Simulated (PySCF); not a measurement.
Simulated absorption spectrum

Ga(H2S)Me3, C₃H₁₁GaS.
SMILES: `[CH3][Ga]([CH3])([CH3])<-[SH2]`

Computed, not measured: TDDFT wB97X-D/def2-SVPD, vertical, gas phase, core orbitals frozen in the response in PySCF. Geometry: PBE0-D3(BJ)/def2-SVP; no solvent, vibrations or thermal averaging. Relativistic effects, spin–orbit coupling among them, are left out although an element past zinc is present.

Computed states:

```tsv
state	E (eV)	f
S1	6.40	0.038
S2	6.49	0.030
S3	6.51	0.0096
S4	6.66	0.0013
S5	6.73	0.0066
S6	6.79	0.0034
S7	6.82	0.014
S8	6.96	0.068
S9	7.59	0.112
S10	7.62	0.087
S11	7.84	0.0006
S12	7.95	0.0005
S13	8.07	0.0022
S14	8.08	0.0042
```

Broadening: Gaussians 0.4 eV wide at half height, area fixed by f = 4.319×10⁻⁹ ∫ε dν̃. The cross-section is σ = 3.8235×10⁻²¹ ε cm², given in Mb (10⁻¹⁸ cm²). The width is an assumption, not a result. The curve ends short of the highest state used, and states not computed would add to its high-energy end.

Q: What does the envelope look like, and where are its maxima?

A: 
```csv
E (eV),σ (Mb)
5.80,0.02
5.88,0.10
5.95,0.34
6.02,0.99
6.10,2.72
6.17,5.55
6.24,9.68
6.31,14.44
6.39,18.99
6.46,20.81
6.53,20.40
6.60,18.87
6.68,17.85
6.75,18.68
6.82,20.64
6.90,22.31
6.97,21.56
7.04,18.42
7.11,14.05
7.19,10.31
7.26,10.58
7.33,15.67
7.41,27.16
7.48,39.30
```

Maxima: 191 nm (6.48 eV), ε about 5500, made up of S1 (43%), S2 (37%) and S3 (12%); 179 nm (6.91 eV), ε about 5800, made up of S7 (14%) and S8 (75%) (ε in L mol⁻¹ cm⁻¹; maxima over ε = 5, shares over 10%). At its high-energy end, 7.48 eV, the curve is still rising (ε about 10000, from S9 and S10).

Q: Coming from long wavelengths, where does ε first pass 100 L mol⁻¹ cm⁻¹?

A: At about 208 nm (5.96 eV), 0.45 eV below S1.

Q: On this curve, what absorbance would a 10⁻³ mol/L sample give at 193 nm over a 1 cm path?

A: 193 nm is 6.424 eV, where ε is about 5300 L mol⁻¹ cm⁻¹, so A = ε c l ≈ 5.3 (Beer–Lambert, with the gas-phase spectrum and the assumed width).

Q: What would ε be at 6.91 eV, the highest of these maxima, with half the width (0.2 eV)?

A: About 8940 L mol⁻¹ cm⁻¹ against 5850, a factor of about 1.5; a lone state at its own centre would give exactly 2.

Timing: the TDDFT wB97X-D/def2-SVPD run behind this (16 atoms in its input) took 34 s of wall time on one thread of AMD EPYC 9R45, with a peak memory of 0.98 GiB. The host was shared, so the time is rough.
